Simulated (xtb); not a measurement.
xtb input (GFN-FF):

```bash
xtb mol.xyz --gfnff --opt tight --chrg 0 --uhf 0
```
mol.xyz:
```
6

F      1.62366939    -0.70877126     0.00655208
C      0.62960353     0.19732856    -0.01250073
C     -0.62960353    -0.19732856     0.01250073
F     -1.62366939     0.70877126    -0.00655208
H      0.96175387     1.22502656    -0.04851780
H     -0.96175387    -1.22502656     0.04851780
```

Output:

```
           -------------------------------------------------
          |                Calculation Setup                |
           -------------------------------------------------

          ==================== Thresholds ====================
          CN  :   150.00000
          rep :   500.00000
          disp:  2500.00000
          HB1 :   250.00000
          HB2 :   450.00000

          Pauling EN used:
          Z : 1  EN :  2.20
          Z : 6  EN :  2.55
          Z : 9  EN :  3.98
          electric field strengths (au): 0.000

           -------------------------------------------------
          |           Force Field Initialization            |
           -------------------------------------------------

          distances ...
          ----------------------------------------
          generating topology and atomic info file ...
          pair mat ...
          computing topology distances matrix with Floyd-Warshall algo ...
          making topology EEQ charges ...
          #fragments for EEQ constrain: 1
          ----------------------------------------
          generating topology and atomic info file ...
          pair mat ...
          computing topology distances matrix with Floyd-Warshall algo ...
          making topology EEQ charges ...
          #fragments for EEQ constrain: 1
          rings ...
          # BATM   8
          # H in HB   2
          doing iterative Hueckel for 1 subsystem(s) ...

  atom   neighbors  erfCN metchar sp-hybrid imet pi  qest     coordinates
    1  F       1    0.98   0.00         0    0    1  -0.205    3.068290   -1.339384    0.012382
    2  C       3    2.79   0.00         2    0    1   0.091    1.189778    0.372897   -0.023623
    3  C       3    2.79   0.00         2    0    1   0.091   -1.189778   -0.372897    0.023623
    4  F       1    0.98   0.00         0    0    1  -0.205   -3.068290    1.339384   -0.012382
    5  H       1    0.97   0.00         0    0    0   0.114    1.817451    2.314965   -0.091685
    6  H       1    0.97   0.00         0    0    0   0.114   -1.817451   -2.314965    0.091685

          #atoms :   6
          #bonds :   5
          #angl  :   6
          #tors  :   6
          #nmol  :   1
          #optfrag :   1
           -------------------------------------------------
          |                   G F N - F F                   |
          |          A general generic force-field          |
          |                  Version 1.0.3                  |
           -------------------------------------------------
          Number of HB bonds (bound hydrogen)     60
          Number of HB bonds (unbound hydrogen)   12
[...]
 total energy gain   :        -0.0014817 Eh       -0.9298 kcal/mol
 total RMSD          :         0.0643289 a0        0.0340 Å
 total power (kW/mol):        -0.6483722 (step)-2921.6704 (real)
------------------------------------------------------------------------

 ANCopt (total)                0 d,  0 h,  0 min,  0.001 sec
 optimizer setup                ...        0 min,  0.000 sec (  9.659%)
 model hessian                  ...        0 min,  0.000 sec ( 14.796%)
 ANC generation                 ...        0 min,  0.000 sec (  8.653%)
 coordinate transformation      ...        0 min,  0.000 sec (  2.062%)
 single point calculation       ...        0 min,  0.000 sec ( 16.223%)
 optimization log               ...        0 min,  0.000 sec (  9.885%)
 hessian update                 ...        0 min,  0.000 sec (  2.440%)
 rational function              ...        0 min,  0.000 sec ( 23.321%)

================
 final structure:
================
6
 xtb: 6.7.1 (edcfbbe)
F            1.62981522390292       -0.73026123920929        0.00717600444659
C            0.63739808933197        0.17329865237274       -0.01181216466520
C           -0.63739808939788       -0.17329865242282        0.01181216428532
F           -1.62981522388397        0.73026123929334       -0.00717600537302
H            0.91466043931553        1.21410183012109       -0.04770493707282
H           -0.91466043926856       -1.21410183015506        0.04770493837914

 Bond Distances (Angstroems)
 ---------------------------
F1-C2=1.3423         C2-F1=1.3423         C2-C3=1.3213         C2-H5=1.0777         C3-C2=1.3213         C3-F4=1.3423
C3-H6=1.0777         F4-C3=1.3423         H5-C2=1.0777         H6-C3=1.0777
 C  H  Rav=1.0777 sigma=0.0000  Rmin=1.0777  Rmax=1.0777     2
 C  C  Rav=1.3213 sigma=0.0000  Rmin=1.3213  Rmax=1.3213     1
 F  C  Rav=1.3423 sigma=0.0000  Rmin=1.3423  Rmax=1.3423     2

 selected bond angles (degree)
 --------------------
C3-C2-F1=122.45                H5-C2-F1=117.41                H5-C2-C3=120.14                F4-C3-C2=122.45
H6-C3-C2=120.14                H6-C3-F4=117.41

 selected dihedral angles (degree)
 ---------------------------------
F4-C3-C2-F1=180.00            F4-C3-C2-H5=  0.00            H6-C3-C2-F1=  0.00            H6-C3-C2-H5=180.00
           -------------------------------------------------
          |                Final Singlepoint                |
           -------------------------------------------------
         :::::::::::::::::::::::::::::::::::::::::::::::::::::
         ::                     SUMMARY                     ::
         :::::::::::::::::::::::::::::::::::::::::::::::::::::
         :: total energy              -0.860562985354 Eh    ::
         :: gradient norm              0.000097122322 Eh/a0 ::
         ::.................................................::
         :: bond energy               -0.869341861928 Eh    ::
         :: angle energy               0.000442568817 Eh    ::
         :: torsion energy             0.000000000000 Eh    ::
         :: repulsion energy           0.044701643241 Eh    ::
         :: electrostat energy        -0.036792091752 Eh    ::
         :: dispersion energy         -0.001334849245 Eh    ::
         :: HB energy                 -0.000000029651 Eh    ::
         :: XB energy                  0.000000000000 Eh    ::
         :: bonded atm energy          0.001761635165 Eh    ::
         :: external energy            0.000000000000 Eh    ::
         :: add. restraining           0.000000000000 Eh    ::
         :: total charge               0.000000000000 e     ::
         :::::::::::::::::::::::::::::::::::::::::::::::::::::

           -------------------------------------------------
          |                Property Printout                |
           -------------------------------------------------

molecular dipole:
                 x           y           z       tot (Debye)
 q only:       -0.000      -0.000       0.000       0.000
           -------------------------------------------------
          |                Geometry Summary                 |
           -------------------------------------------------

      molecular mass/u    :       64.0341596
   center of mass at/Å    :       -0.0000000       0.0000000      -0.0000000
  moments of inertia/u·Å² :        0.8332539E+01   0.1280100E+03   0.1363425E+03
rotational constants/cm⁻¹ :        0.2023109E+01   0.1316900E+00   0.1236418E+00

 * 3 selected distances

     #   Z          #   Z                                           value/Å
     2   6 C        3   6 C                                       1.3212848 (max)
     2   6 C        5   1 H                                       1.0776986 (min)
     3   6 C        6   1 H                                       1.0776986

 * 2 distinct bonds (by element types)

   Z      Z             #   av. dist./Å        max./Å        min./Å
   1 H    6 C           2     1.0776986     1.0776986     1.0776986
   6 C    6 C           1     1.3212848     1.3212848     1.3212848

optimized geometry written to: xtbopt.xyz

           -------------------------------------------------
          | TOTAL ENERGY               -0.860562985354 Eh   |
          | GRADIENT NORM               0.000097122322 Eh/α |
           -------------------------------------------------
########################################################################
[WARNING] Runtime exception occurred
-1- gfnff_setup: Could not read topology file.
Note: The following floating-point exceptions are signalling: IEEE_UNDERFLOW_FLAG IEEE_DENORMAL
normal termination of xtb
########################################################################

------------------------------------------------------------------------
------------------------------------------------------------------------
 total:
 SCF:
 ANC optimizer:
```
